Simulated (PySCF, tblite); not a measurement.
Parent: `[CH3:1][S:2][c:3]1[cH:4][cH:5][cH:6][p:7][cH:8]1` with C1–S2–C3–C4 -176°, C6H7PS.

The geometries are computed with GFN2-xTB (gas phase). One conformer each, not checked by frequencies here.

| coordinate of the parent | value |
| --- | --- |
| C1–S2 | 1.814 Å |
| S2–C3 | 1.773 Å |
| C3–C4 | 1.395 Å |
| C4–C5 | 1.380 Å |
| C5–C6 | 1.382 Å |
| C6–P7 | 1.730 Å |
| P7–C8 | 1.734 Å |
| C3–C8 | 1.379 Å |
| C1–S2–C3 | 104.7° |
| S2–C3–C4 | 114.1° |
| S2–C3–C8 | 122.9° |
| C4–C3–C8 | 123.0° |
| C3–C4–C5 | 122.8° |
| C4–C5–C6 | 123.7° |
| C5–C6–P7 | 124.8° |
| C6–P7–C8 | 100.6° |
| C3–C8–P7 | 125.1° |

Problem. How does the shared frame change in `[CH3:1][S:2][c:3]1[cH:4][cH:5][c:6]([CH3:7])[p:8][cH:9]1` with C1–S2–C3–C4 180°, C7H9PS? Atoms pair as C1 = C1, S2 = S2, C3 = C3, C4 = C4, C5 = C5, C6 = C6, P7 = P8, C8 = C9 (parent first).

Solution. 
```tsv
parent	relative	value in the relative	change
C1–S2	C1–S2	1.814 Å	0.000
S2–C3	S2–C3	1.774 Å	+0.001
C3–C4	C3–C4	1.395 Å	0.000
C4–C5	C4–C5	1.379 Å	-0.001
C5–C6	C5–C6	1.387 Å	+0.005
C6–P7	C6–P8	1.741 Å	+0.011
P7–C8	P8–C9	1.734 Å	0.000
C3–C8	C3–C9	1.377 Å	-0.002
C1–S2–C3	C1–S2–C3	104.7°	0.0
S2–C3–C4	S2–C3–C4	114.2°	+0.1
S2–C3–C8	S2–C3–C9	123.1°	+0.2
C4–C3–C8	C4–C3–C9	122.7°	-0.3
C3–C4–C5	C3–C4–C5	122.9°	+0.1
C4–C5–C6	C4–C5–C6	124.7°	+1.0
C5–C6–P7	C5–C6–P8	123.1°	-1.7
C6–P7–C8	C6–P8–C9	101.3°	+0.7
C3–C8–P7	C3–C9–P8	125.2°	+0.1
```

Of the parent's bonds, C6–P7 changes most (+0.011 Å). Bonds of the relative outside the shared frame: C6–C7 1.502 Å.

Problem. How does the shared frame change in `[CH3:1][S:2][c:3]1[cH:4][cH:5][cH:6][p:7][c:8]1[C:9]#[N:10]` with C1–S2–C3–C4 -2°, C7H6NPS? Atoms pair as C1 = C1, S2 = S2, C3 = C3, C4 = C4, C5 = C5, C6 = C6, P7 = P7, C8 = C8 (parent first).

Solution. 
```
  parent  relative  value in the relative  change
   C1–S2     C1–S2                1.818 Å  +0.004
   S2–C3     S2–C3                1.765 Å  -0.008
   C3–C4     C3–C4                1.388 Å  -0.007
   C4–C5     C4–C5                1.385 Å  +0.005
   C5–C6     C5–C6                1.379 Å  -0.003
   C6–P7     C6–P7                1.731 Å  +0.001
   P7–C8     P7–C8                1.750 Å  +0.016
   C3–C8     C3–C8                1.403 Å  +0.024
C1–S2–C3  C1–S2–C3                 104.8°    +0.1
S2–C3–C4  S2–C3–C4                 122.7°    +8.6
S2–C3–C8  S2–C3–C8                 115.2°    -7.7
C4–C3–C8  C4–C3–C8                 122.1°    -0.9
C3–C4–C5  C3–C4–C5                 122.9°    +0.1
C4–C5–C6  C4–C5–C6                 124.3°    +0.6
C5–C6–P7  C5–C6–P7                 125.2°    +0.4
C6–P7–C8  C6–P7–C8                  99.8°    -0.8
C3–C8–P7  C3–C8–P7                 125.6°    +0.5
```

Of the parent's bonds, C3–C8 changes most (+0.024 Å). Bonds of the relative outside the shared frame: C8–C9 1.410, C9≡N10 1.148 Å.

Problem. How does the shared frame change in `[CH3:1][S:2][c:3]1[cH:4][cH:5][c:6]([CH:7]=[O:8])[p:9][cH:10]1` with C1–S2–C3–C4 -1°, C5–C6–C7–O8 180°, C7H7OPS? Atoms pair as C1 = C1, S2 = S2, C3 = C3, C4 = C4, C5 = C5, C6 = C6, P7 = P9, C8 = C10 (parent first).

Solution. 
```tsv
parent	relative	value in the relative	change
C1–S2	C1–S2	1.816 Å	+0.002
S2–C3	S2–C3	1.764 Å	-0.009
C3–C4	C3–C4	1.394 Å	-0.001
C4–C5	C4–C5	1.378 Å	-0.002
C5–C6	C5–C6	1.390 Å	+0.008
C6–P7	C6–P9	1.757 Å	+0.027
P7–C8	P9–C10	1.728 Å	-0.006
C3–C8	C3–C10	1.388 Å	+0.009
C1–S2–C3	C1–S2–C3	105.4°	+0.7
S2–C3–C4	S2–C3–C4	122.6°	+8.5
S2–C3–C8	S2–C3–C10	114.4°	-8.5
C4–C3–C8	C4–C3–C10	123.0°	0.0
C3–C4–C5	C3–C4–C5	122.0°	-0.8
C4–C5–C6	C4–C5–C6	124.3°	+0.6
C5–C6–P7	C5–C6–P9	124.9°	+0.1
C6–P7–C8	C6–P9–C10	99.0°	-1.6
C3–C8–P7	C3–C10–P9	126.7°	+1.6
```

Of the parent's bonds, C6–P7 changes most (+0.027 Å). Bonds of the relative outside the shared frame: C6–C7 1.453, C7=O8 1.209 Å.
